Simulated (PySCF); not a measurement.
An unknown is described by computed data only.

Formula: C5H10N2O.

| Quantity | Value |
| --- | --- |
| 1H NMR | chemical shifts (computed TMS as zero) by class: 3.08 (4 H), 2.77 (6 H) ppm [GIAO B97-2/pcSseg-2] |
| 13C NMR | chemical shifts (computed TMS as zero) by class: 165.4 (1 C), 49.1 (2 C), 33.4 (2 C) ppm [GIAO B97-2/pcSseg-2] |
| Rotational structure | rotational constants A, B, C: 3.392, 2.039, 1.325 GHz [PBE0-D3(BJ)/def2-TZVP] |
| NMR, other nuclei | isotropic shieldings of nuclei other than C and H, by class: 168 (2 N), 57 (1 O) ppm [GIAO B97-2/pcSseg-2] |
| Dipole | 3.97 D [B97-2/pcSseg-2] |

Electronic properties: PySCF, gas phase, density fitting. Levels stand in brackets. Geometry: PBE0-D3(BJ)/def2-TZVP, one conformer, isolated molecule. NMR classes are plain means over equivalent atoms (diastereotopic ones count apart unless rotation or inversion swaps them), as if these changed places fast.

Question: Give a SMILES that accounts for the data.

Answer: Numbering: `[CH3:1][N:2]1[CH2:3][CH2:4][N:5]([CH3:6])[C:7]1=[O:8]`. Its formula, C5H10N2O, gives 2 degrees of unsaturation: 1 ring and 1 π bond in the structure found. 5 carbons fall into 3 classes; from least to most shielded: urea-type carbonyl carbon [C7] (165.4 ppm), ring sp3 carbon bound to nitrogen [C3/C4] (49.1 ppm, 2 C), N-methyl carbon [C1/C6] (33.4 ppm, 2 C). Hydrogen classes from least to most shielded: 4 H on 2 like atoms (sp3 carbon bound to nitrogen), C3/C4 (3.08 ppm), 6 H on 2 N-methyl carbons, C1/C6 (2.77 ppm, a mean of values up to 2.0 ppm apart in this geometry). The other shieldings belong to: 168 ppm, nitrogen bound to a carbonyl carbon [N2/N5]; 57 ppm, carbonyl oxygen [O8]. The optimised geometry has point group C2 and is an asymmetric top. Structure: 1,3-dimethyl-2-imidazolidione (`CN1CCN(C)C1=O`). The assignments are read from this structure; whether some other isomer fits the data as well wasn't checked.

Wall time of the runs with 18 atoms in the input: B97-2/pcSseg-2 NMR shielding, 50 s; PBE0-D3(BJ)/def2-TZVP geometry optimisation, 3.2 min. They ran on 2 threads of AMD EPYC 7R13. The times give a sense of scale, and aren't a controlled comparison. The hosts were shared with other jobs, which can slow a run.
